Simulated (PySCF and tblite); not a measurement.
Values are calculated unless marked as measured or tabulated.
System: C₂H₄F₂Se₂, numbered as in [CH3:1][Se:2][Se:3][CH:4]([F:5])[F:6].

Motion: rotation about the Se2–Se3 bond (torsion C1–Se2–Se3–C4 from 86° to 274°, rising). GFN2-xTB gives an electronic barrier of 4.2 kcal/mol.

Spin–orbit effects of heavy atoms on shieldings are missing.

**Question.** What does PBE0/pcSseg-1 + D3(BJ) give on GFN2-xTB geometries?

**Answer.** A barrier of 7.6 kcal/mol, 3.4 above the tight-binding barrier (from unrounded values) and, with GFN2-xTB thermal terms, ΔG‡(298 K) = 8.1 kcal/mol and k = 7.7×10⁶ s⁻¹ (1 equivalent path).

Programs: tblite and PySCF.

Time and hardware: the run behind this (10 atoms in its input) took 77 s (wall time) on one thread of Arm Neoverse N1, with a peak memory of 0.85 GiB. The host was shared with other jobs.
